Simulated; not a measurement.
Reactions of `[CH3][SnH2][B](N)F`.

Program: an electronic-structure code. Geometries: PBE0-D4/def2-TZVP. ΔE: electronic, gas phase. CCSD(T)/CBS adds triple-zeta CCSD(T) − MP2 to the extrapolated MP2 energy (def2 sets, frozen cores). This one scheme is used for every species. Functionals use def2-TZVPP. Elements past krypton have def2 core potentials. For Ga, Sn outer-core shells are correlated without core-valence functions, which leaves a few kJ/mol of doubt a bond. Scalar relativity is left out up to krypton. Each species was taken in one conformer, which may not be the lowest.

```csv
reaction,PBE0-D4 (eV),r2SCAN-D4 (eV)
`[CH3][SnH2][B](N)F` + `BC` → `B[CH2][SnH2][CH3]` + `NBF`,-0.26,-0.29
`[CH3][SnH2][B](N)F` + CH₃SH → `CSB(N)F` + `[CH3][SnH3]`,-0.72,-0.77
`[CH3][SnH2][B](N)F` + `[AlH3]` → `[CH3][SnH2][AlH2]` + `NBF`,-0.61,-0.59
`[CH3][SnH2][B](N)F` + H₂S → `NB(F)S` + `[CH3][SnH3]`,-0.70,-0.75
`[CH3][SnH2][B](N)F` + `N=C=O` → `[CH3][SnH2][N]=C=O` + `NBF`,-0.62,-0.66
`[CH3][SnH2][B](N)F` + `CCO` → `CC[O][SnH2][CH3]` + `NBF`,-0.26,-0.37
`[CH3][SnH2][B](N)F` + `[GaH3]` → `[CH3][SnH2][GaH2]` + `NBF`,-0.70,-0.69
```

Problem. Give the CCSD(T)/CBS values in the same order. (Estimate.)

Solution. The calculation gave: -0.34, -0.66, -0.57, -0.63, -0.73, -0.39, -0.71 eV.

Largest T1 diagnostic: 0.018, for `N=C=O`.

Wall-clock times of runs on species here: PBE0-D4/def2-TZVP vibrational analysis (12 runs), 2.9 s to 4.2 min each. They ran on 2 to 4 threads of various AMD EPYC, Arm Neoverse and Intel Xeon processors (where recorded), plus one NVIDIA H100 GPU for one of the runs. Some shared hosts and GPUs; development build.
